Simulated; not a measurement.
All-electron atom: Fe4+ in [Ar] 3d4 (the NIST ground configuration).

All-electron calculation, scalar-relativistic Kohn-Sham, LDA (Slater exchange, Perdew-Wang correlation), spin-polarised, spherical densities, point nucleus; open shells are filled with parallel spins first. Program: a radial shooting solver on a logarithmic mesh with Libxc functionals.

Energy parts (hartree):
total: -1266.19697
kinetic: 1280.92830
electron-nucleus: -2982.09934
Hartree: 486.66866
exchange-correlation: -51.69459

Orbitals (lengths in bohr, moments of r in powers of bohr; <r^-3> diverges for s and p1/2):
orbital  occ.  eigenvalue (hartree)  <1/r>  <r^-3>
1s up       1             -258.8462  25.93       -
1s down     1             -258.8455  25.93       -
2s up       1             -32.35160  5.541       -
2s down     1             -32.25794  5.552       -
2p up       3             -27.93204  5.444   478.9
2p down     3             -27.85971  5.454   480.7
3s up       1              -5.65574  1.784       -
3s down     1              -5.47034  1.774       -
3p up       3              -4.40076  1.660   64.49
3p down     3              -4.21965  1.647   63.27
3d up       4              -2.40750  1.392   6.436
3d down     0              -2.23201  1.368   6.225

The highest occupied level is 3d up at -65.511 eV. The density falls to 0.001 e/bohr^3 at r = 2.49 bohr. For comparison, the ionisation energy in NIST's Atomic Spectra Database is 75.0 eV (semi-empirical). In exact Kohn-Sham theory the highest level is minus the ionisation energy, but local and semilocal functionals leave it too shallow, through self-interaction and a potential that decays too fast; potentials with the right tail come closer. Summed over all electrons, <r^2> = 10.99 bohr^2, which gives a Langevin (diamagnetic) susceptibility term of -8.71 x 10^-6 cm^3/mol. Spin moment in Bohr magnetons: 4.

Cost: the run behind this needed 0.12 s of wall time on one thread (processor not recorded).
